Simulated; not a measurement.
Input:

Input:
```yaml
crystal:
  periodic: [false, false, false]
  atoms:
    - {symbol: F, position_ang: [0.97272765, 1.36834097, -1.43399398]}
    - {symbol: H, position_ang: [-0.00015240, 1.35930830, -1.26997518]}
    - {symbol: O, position_ang: [-1.80058788, -0.01989476, 1.32321743]}
    - {symbol: H, position_ang: [-1.11414281, -0.73527553, 1.34000439]}
    - {symbol: H, position_ang: [-1.73281661, 0.43264982, 2.16928368]}
    - {symbol: O, position_ang: [2.08891159, -0.81605466, -0.30246801]}
    - {symbol: H, position_ang: [1.73767591, -0.03581553, -0.77893499]}
    - {symbol: H, position_ang: [2.93452408, -0.54502339, 0.06709680]}
    - {symbol: O, position_ang: [-1.43884068, 1.24647832, -0.97422846]}
    - {symbol: H, position_ang: [-1.62851306, 0.82308786, -0.09251102]}
    - {symbol: H, position_ang: [-1.97992608, 2.03762535, -1.04787812]}
    - {symbol: O, position_ang: [0.16878109, -1.83915767, 1.30273430]}
    - {symbol: H, position_ang: [-0.02410368, -2.72546347, 0.98236027]}
    - {symbol: H, position_ang: [0.90679301, -1.49713195, 0.74245781]}
basis:
  gaussian:
    orbitals: cc-pVTZ
magnetization: {spin_polarized: false}
correlation: {method: ccsd_t, electrons: outside_noble_gas}
```

Which total energy does the run end on?

-405.73759 Eh (CCSD(T)/cc-pVTZ). The basis has 276 functions.
